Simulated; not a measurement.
Reaction (isomerisation): `N[CH](F)[SnH3]` → `C[NH][SnH2][F]`

Calculated with an electronic-structure code (gas phase, PBE0-D4/def2-TZVP geometries, no zero-point term in ΔE). CCSD(T)/CBS is the MP2 limit (def2-TZVPP, def2-QZVPP) plus CCSD(T) − MP2 in def2-TZVPP, frozen cores. Elements past krypton have def2 core potentials. For Sn outer-core shells are correlated without core-valence functions, which leaves a few kJ/mol of doubt a bond. One conformer a species, not always the lowest.

```
         species  CCSD/def2-TZVPP energy (Eh)
`N[CH](F)[SnH3]`                   -409.64029
`C[NH][SnH2][F]`                   -409.69274
```

Work out ΔE.

ΔE = (-409.69274) − (-409.64029) = -0.05245 Eh = -32.9 kcal/mol. CCSD(T)/CBS gives -35.5 kcal/mol.

Largest T1 diagnostic among the species: 0.013.

Wall times of runs on species here: CCSD(T)/def2-TZVPP single point (2 runs), 1.8 to 2.4 min each. They ran on 4 threads of AMD EPYC 7B13 or Arm Neoverse V2. Shared hosts; development build.
